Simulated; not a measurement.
Zr3+, configuration [Ar] 3d10 4s1 4p6 4d2 (not the ground configuration).

Calculated with a radial shooting solver on a logarithmic mesh with Libxc functionals: Dirac Kohn-Sham, LDA (Slater exchange, Perdew-Wang correlation), spin-unpolarised, spherical densities, finite nucleus; open shells fill j = l - 1/2 first; Fermi nuclear charge, rms radius 4.2694 fm.

Energy parts (hartree):
part                       energy
total                 -3591.41705
kinetic                3710.18464
electron-nucleus      -8629.03184
Hartree                1436.55747
exchange-correlation   -109.12732

Orbitals (lengths in bohr, moments of r in powers of bohr; <r^-3> diverges for s and p1/2; r(max) is where P^2 peaks; r(90%) holds 90 % of the orbital's charge):
| orbital | occ. | eigenvalue (hartree) | <r^4> | <r^-3> | r(max) | r(90%) | small-component weight |
|---|---|---|---|---|---|---|---|
| 1s1/2 | 2 | -655.0234 | 8.905e-06 | - | 0.02417 | 0.0664 | 2.12e-02 |
| 2s1/2 | 2 | -91.79490 | 0.001679 | - | 0.1372 | 0.251 | 4.30e-03 |
| 2p1/2 | 2 | -84.19710 | 0.001123 | - | 0.1070 | 0.227 | 4.31e-03 |
| 2p3/2 | 4 | -81.04699 | 0.001244 | 2032 | 0.1106 | 0.233 | 4.18e-03 |
| 3s1/2 | 2 | -16.01489 | 0.09111 | - | 0.4088 | 0.680 | 1.12e-03 |
| 3p1/2 | 2 | -13.18384 | 0.09636 | - | 0.3963 | 0.691 | 1.07e-03 |
| 3p3/2 | 4 | -12.68103 | 0.1052 | 328.2 | 0.4055 | 0.706 | 1.03e-03 |
| 3d3/2 | 4 | -7.66799 | 0.1187 | 46.58 | 0.3449 | 0.724 | 9.18e-04 |
| 3d5/2 | 6 | -7.57596 | 0.1222 | 44.60 | 0.3477 | 0.730 | 9.08e-04 |
| 4s1/2 | 1 | -3.09931 | 3.873 | - | 1.067 | 1.73 | 2.48e-04 |
| 4p1/2 | 2 | -2.31547 | 5.892 | - | 1.144 | 1.93 | 2.08e-04 |
| 4p3/2 | 4 | -2.24417 | 6.400 | 46.72 | 1.168 | 1.97 | 2.01e-04 |
| 4d3/2 | 2 | -1.10702 | 22.98 | 3.912 | 1.462 | 2.72 | 1.17e-04 |
| 4d5/2 | 0 | -1.09947 | 23.52 | 3.744 | 1.472 | 2.74 | 1.15e-04 |
| 5s1/2 | 0 | -0.92314 | 115.6 | - | 2.625 | 4.04 | 5.84e-05 |
| 5p1/2 | 0 | -0.72545 | 198.4 | - | 2.987 | 4.63 | 4.75e-05 |
| 5p3/2 | 0 | -0.71249 | 210.9 | 8.556 | 3.039 | 4.70 | 4.65e-05 |

The highest occupied level is 4d3/2 at -30.124 eV. Summed over all electrons, <r^2> = 25.61 bohr^2, which gives a Langevin (diamagnetic) susceptibility term of -20.3 x 10^-6 cm^3/mol. The density falls to 0.001 e/bohr^3 at r = 3.36 bohr. The electron density at the nucleus is 7.43e+04 e/bohr^3.

Run time: the run behind this took 0.14 s of wall time on one thread (processor not recorded).
